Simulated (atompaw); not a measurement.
# u(r) = r·R(r): atom against pseudo-atom (Th)

Columns: radius, all-electron u(r) and pseudo u(r) of the 7s shell (level -4.57 eV) of thorium in the configuration [Xe] 4f14 5d10 5f0 6s2 6p6 6d2 7s2 7p0; LDA (PW92), scalar-relativistic, PAW (atompaw) scheme, atompaw 4.2.0.5.

```json
{"r (bohr)": "0.115", "all-electron": "0.0925", "pseudo": "-0.0150"}
{"r (bohr)": "0.231", "all-electron": "-0.1170", "pseudo": "-0.0293"}
{"r (bohr)": "0.346", "all-electron": "-0.0397", "pseudo": "-0.0416"}
{"r (bohr)": "0.462", "all-electron": "0.1369", "pseudo": "-0.0515"}
{"r (bohr)": "0.577", "all-electron": "0.1843", "pseudo": "-0.0580"}
{"r (bohr)": "0.692", "all-electron": "0.1089", "pseudo": "-0.0605"}
{"r (bohr)": "0.808", "all-electron": "-0.0205", "pseudo": "-0.0586"}
{"r (bohr)": "0.923", "all-electron": "-0.1444", "pseudo": "-0.0518"}
{"r (bohr)": "1.038", "all-electron": "-0.2343", "pseudo": "-0.0400"}
{"r (bohr)": "1.154", "all-electron": "-0.2811", "pseudo": "-0.0229"}
{"r (bohr)": "1.269", "all-electron": "-0.2864", "pseudo": "-0.0008"}
{"r (bohr)": "1.385", "all-electron": "-0.2581", "pseudo": "0.0263"}
{"r (bohr)": "1.500", "all-electron": "-0.2056", "pseudo": "0.0577"}
{"r (bohr)": "1.615", "all-electron": "-0.1371", "pseudo": "0.0931"}
{"r (bohr)": "1.731", "all-electron": "-0.0589", "pseudo": "0.1321"}
{"r (bohr)": "1.846", "all-electron": "0.0217", "pseudo": "0.1734"}
{"r (bohr)": "1.962", "all-electron": "0.1023", "pseudo": "0.2169"}
{"r (bohr)": "2.077", "all-electron": "0.1783", "pseudo": "0.2608"}
{"r (bohr)": "2.192", "all-electron": "0.2486", "pseudo": "0.3048"}
{"r (bohr)": "2.308", "all-electron": "0.3126", "pseudo": "0.3482"}
{"r (bohr)": "2.423", "all-electron": "0.3687", "pseudo": "0.3894"}
{"r (bohr)": "2.538", "all-electron": "0.4173", "pseudo": "0.4279"}
{"r (bohr)": "2.654", "all-electron": "0.4589", "pseudo": "0.4634"}
{"r (bohr)": "2.769", "all-electron": "0.4930", "pseudo": "0.4944"}
{"r (bohr)": "2.885", "all-electron": "0.5209", "pseudo": "0.5211"}
{"r (bohr)": "3.000", "all-electron": "0.5424", "pseudo": "0.5424"}
```

**Question.** How many radial nodes do the two functions have?

**Answer.** The all-electron 7s function has n − l − 1 = 6 (the table is too coarse to show those close to the nucleus); the pseudo-wave has 1, since 1 lower shell of the same l stays in the valence.

**Question.** Is the pseudo-wave norm-conserving?

**Answer.** No, it belongs to a PAW set: the norm inside the radius is not constrained, and the difference is carried by the augmentation charge.

Timing: the atompaw run behind this took 14 s of wall time on one thread (processor not recorded).
